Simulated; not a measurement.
Caution: the test for a lower spin-unrestricted solution did not finish.  The multiplicity was assumed; other spin states weren't computed. def2 core potentials replace the inner electrons of I, Mo. The geometry has Oh symmetry (within 0.05 Å) and had no frequency check at the DFT level, so a distortion to lower symmetry isn't ruled out.

B3LYP has the VWN-RPA correlation part, as in Gaussian. 

## [Mo6I14]2- (charge -2, multiplicity 1)

These are the program with B3LYP-D3(BJ)/def2-SVPD // PBE-D3(BJ)/def2-SVP values and carry that method's errors.

```yaml
HOMO: -1.23 eV
total_energy: -124624.17 eV
```

Bonds (Å): Mo1–Mo2 2.682, Mo1–Mo3 2.682, Mo1–Mo5 2.682, Mo1–Mo6 2.682, Mo1–I7 2.812, Mo1–I8 2.812, Mo1–I9 2.812, Mo1–I10 2.812, Mo1–I15 2.866, Mo2–Mo3 2.682, Mo2–Mo4 2.682, Mo2–Mo6 2.682, Mo2–I7 2.812, Mo2–I8 2.812, Mo2–I11 2.812, Mo2–I12 2.812, Mo2–I16 2.866, Mo3–Mo4 2.682, Mo3–Mo5 2.682, Mo3–I7 2.812, Mo3–I9 2.812, Mo3–I11 2.811, Mo3–I13 2.811, Mo3–I17 2.866, Mo4–Mo5 2.682, Mo4–Mo6 2.682, Mo4–I11 2.812, Mo4–I12 2.812, Mo4–I13 2.812, Mo4–I14 2.812, Mo4–I18 2.866, Mo5–Mo6 2.682, Mo5–I9 2.812, Mo5–I10 2.812, Mo5–I13 2.812, Mo5–I14 2.812, Mo5–I19 2.866, Mo6–I8 2.812, Mo6–I10 2.812, Mo6–I12 2.812, Mo6–I14 2.812, Mo6–I20 2.866. Bond angles (°): Mo2–Mo1–Mo3 60.0, Mo2–Mo1–Mo5 90.0, Mo2–Mo1–Mo6 60.0, Mo2–Mo1–I7 61.5, Mo2–Mo1–I8 61.5, Mo2–Mo1–I9 121.5, Mo2–Mo1–I10 121.5, Mo2–Mo1–I15 135.0, Mo3–Mo1–Mo5 60.0, Mo3–Mo1–Mo6 90.0, Mo3–Mo1–I7 61.5, Mo3–Mo1–I8 121.5, Mo3–Mo1–I9 61.5, Mo3–Mo1–I10 121.5, Mo3–Mo1–I15 135.0, Mo5–Mo1–Mo6 60.0, Mo5–Mo1–I7 121.5, Mo5–Mo1–I8 121.5, Mo5–Mo1–I9 61.5, Mo5–Mo1–I10 61.5, Mo5–Mo1–I15 135.0, Mo6–Mo1–I7 121.5, Mo6–Mo1–I8 61.5, Mo6–Mo1–I9 121.5, Mo6–Mo1–I10 61.5, Mo6–Mo1–I15 135.0, I7–Mo1–I8 89.9, I7–Mo1–I9 89.9, I7–Mo1–I10 176.3, I7–Mo1–I15 88.2, I8–Mo1–I9 176.3, I8–Mo1–I10 89.9, I8–Mo1–I15 88.2, I9–Mo1–I10 89.9, I9–Mo1–I15 88.1, I10–Mo1–I15 88.1, Mo1–Mo2–Mo3 60.0, Mo1–Mo2–Mo4 90.0, Mo1–Mo2–Mo6 60.0, Mo1–Mo2–I7 61.5, Mo1–Mo2–I8 61.5, Mo1–Mo2–I11 121.5, Mo1–Mo2–I12 121.5, Mo1–Mo2–I16 135.0, Mo3–Mo2–Mo4 60.0, Mo3–Mo2–Mo6 90.0, Mo3–Mo2–I7 61.5, Mo3–Mo2–I8 121.5, Mo3–Mo2–I11 61.5, Mo3–Mo2–I12 121.5, Mo3–Mo2–I16 135.0, Mo4–Mo2–Mo6 60.0, Mo4–Mo2–I7 121.5, Mo4–Mo2–I8 121.5, Mo4–Mo2–I11 61.5, Mo4–Mo2–I12 61.5, Mo4–Mo2–I16 135.0, Mo6–Mo2–I7 121.5, Mo6–Mo2–I8 61.5, Mo6–Mo2–I11 121.5, Mo6–Mo2–I12 61.5, Mo6–Mo2–I16 135.0, I7–Mo2–I8 89.9, I7–Mo2–I11 89.9, I7–Mo2–I12 176.3, I7–Mo2–I16 88.2, I8–Mo2–I11 176.3, I8–Mo2–I12 89.9, I8–Mo2–I16 88.1, I11–Mo2–I12 89.9, I11–Mo2–I16 88.2, I12–Mo2–I16 88.1, Mo1–Mo3–Mo2 60.0, Mo1–Mo3–Mo4 90.0, Mo1–Mo3–Mo5 60.0, Mo1–Mo3–I7 61.5, Mo1–Mo3–I9 61.5, Mo1–Mo3–I11 121.5, Mo1–Mo3–I13 121.5, Mo1–Mo3–I17 135.0, Mo2–Mo3–Mo4 60.0, Mo2–Mo3–Mo5 90.0, Mo2–Mo3–I7 61.5, Mo2–Mo3–I9 121.5, Mo2–Mo3–I11 61.5, Mo2–Mo3–I13 121.5, Mo2–Mo3–I17 135.0, Mo4–Mo3–Mo5 60.0, Mo4–Mo3–I7 121.5, Mo4–Mo3–I9 121.5, Mo4–Mo3–I11 61.5, Mo4–Mo3–I13 61.5, Mo4–Mo3–I17 135.0, Mo5–Mo3–I7 121.5, Mo5–Mo3–I9 61.5, Mo5–Mo3–I11 121.5, Mo5–Mo3–I13 61.5, Mo5–Mo3–I17 135.0, I7–Mo3–I9 89.9, I7–Mo3–I11 89.9, I7–Mo3–I13 176.3, I7–Mo3–I17 88.2, I9–Mo3–I11 176.3, I9–Mo3–I13 89.9, I9–Mo3–I17 88.2, I11–Mo3–I13 89.9, I11–Mo3–I17 88.1, I13–Mo3–I17 88.1, Mo2–Mo4–Mo3 60.0, Mo2–Mo4–Mo5 90.0, Mo2–Mo4–Mo6 60.0, Mo2–Mo4–I11 61.5, Mo2–Mo4–I12 61.5, Mo2–Mo4–I13 121.5, Mo2–Mo4–I14 121.5, Mo2–Mo4–I18 135.0, Mo3–Mo4–Mo5 60.0, Mo3–Mo4–Mo6 90.0, Mo3–Mo4–I11 61.5, Mo3–Mo4–I12 121.5, Mo3–Mo4–I13 61.5, Mo3–Mo4–I14 121.5, Mo3–Mo4–I18 135.0, Mo5–Mo4–Mo6 60.0, Mo5–Mo4–I11 121.5, Mo5–Mo4–I12 121.5, Mo5–Mo4–I13 61.5, Mo5–Mo4–I14 61.5, Mo5–Mo4–I18 135.0, Mo6–Mo4–I11 121.5, Mo6–Mo4–I12 61.5, Mo6–Mo4–I13 121.5, Mo6–Mo4–I14 61.5, Mo6–Mo4–I18 135.0, I11–Mo4–I12 89.9, I11–Mo4–I13 89.9, I11–Mo4–I14 176.3, I11–Mo4–I18 88.2, I12–Mo4–I13 176.3, I12–Mo4–I14 89.9, I12–Mo4–I18 88.2, I13–Mo4–I14 89.9, I13–Mo4–I18 88.1, I14–Mo4–I18 88.1, Mo1–Mo5–Mo3 60.0, Mo1–Mo5–Mo4 90.0, Mo1–Mo5–Mo6 60.0, Mo1–Mo5–I9 61.5, Mo1–Mo5–I10 61.5, Mo1–Mo5–I13 121.5, Mo1–Mo5–I14 121.5, Mo1–Mo5–I19 135.0, Mo3–Mo5–Mo4 60.0, Mo3–Mo5–Mo6 90.0, Mo3–Mo5–I9 61.5, Mo3–Mo5–I10 121.5, Mo3–Mo5–I13 61.5, Mo3–Mo5–I14 121.5, Mo3–Mo5–I19 135.0, Mo4–Mo5–Mo6 60.0, Mo4–Mo5–I9 121.5, Mo4–Mo5–I10 121.5, Mo4–Mo5–I13 61.5, Mo4–Mo5–I14 61.5, Mo4–Mo5–I19 135.0, Mo6–Mo5–I9 121.5, Mo6–Mo5–I10 61.5, Mo6–Mo5–I13 121.5, Mo6–Mo5–I14 61.5, Mo6–Mo5–I19 135.0, I9–Mo5–I10 89.9, I9–Mo5–I13 89.9, I9–Mo5–I14 176.3, I9–Mo5–I19 88.2, I10–Mo5–I13 176.3, I10–Mo5–I14 89.9, I10–Mo5–I19 88.1, I13–Mo5–I14 89.9, I13–Mo5–I19 88.2, I14–Mo5–I19 88.1, Mo1–Mo6–Mo2 60.0, Mo1–Mo6–Mo4 90.0, Mo1–Mo6–Mo5 60.0, Mo1–Mo6–I8 61.5, Mo1–Mo6–I10 61.5, Mo1–Mo6–I12 121.5, Mo1–Mo6–I14 121.5, Mo1–Mo6–I20 135.0, Mo2–Mo6–Mo4 60.0, Mo2–Mo6–Mo5 90.0, Mo2–Mo6–I8 61.5, Mo2–Mo6–I10 121.5, Mo2–Mo6–I12 61.5, Mo2–Mo6–I14 121.5, Mo2–Mo6–I20 135.0, Mo4–Mo6–Mo5 60.0, Mo4–Mo6–I8 121.5, Mo4–Mo6–I10 121.5, Mo4–Mo6–I12 61.5, Mo4–Mo6–I14 61.5, Mo4–Mo6–I20 135.0, Mo5–Mo6–I8 121.5, Mo5–Mo6–I10 61.5, Mo5–Mo6–I12 121.5, Mo5–Mo6–I14 61.5, Mo5–Mo6–I20 135.0, I8–Mo6–I10 89.9, I8–Mo6–I12 89.9, I8–Mo6–I14 176.3, I8–Mo6–I20 88.1, I10–Mo6–I12 176.3, I10–Mo6–I14 89.9, I10–Mo6–I20 88.2, I12–Mo6–I14 89.9, I12–Mo6–I20 88.1, I14–Mo6–I20 88.2, Mo1–I7–Mo2 57.0, Mo1–I7–Mo3 57.0, Mo2–I7–Mo3 57.0, Mo1–I8–Mo2 57.0, Mo1–I8–Mo6 57.0, Mo2–I8–Mo6 57.0, Mo1–I9–Mo3 57.0, Mo1–I9–Mo5 57.0, Mo3–I9–Mo5 57.0, Mo1–I10–Mo5 57.0, Mo1–I10–Mo6 57.0, Mo5–I10–Mo6 57.0, Mo2–I11–Mo3 57.0, Mo2–I11–Mo4 57.0, Mo3–I11–Mo4 57.0, Mo2–I12–Mo4 57.0, Mo2–I12–Mo6 57.0, Mo4–I12–Mo6 57.0, Mo3–I13–Mo4 57.0, Mo3–I13–Mo5 57.0, Mo4–I13–Mo5 57.0, Mo4–I14–Mo5 57.0, Mo4–I14–Mo6 57.0, Mo5–I14–Mo6 57.0.
Charge -2, spin multiplicity 1.
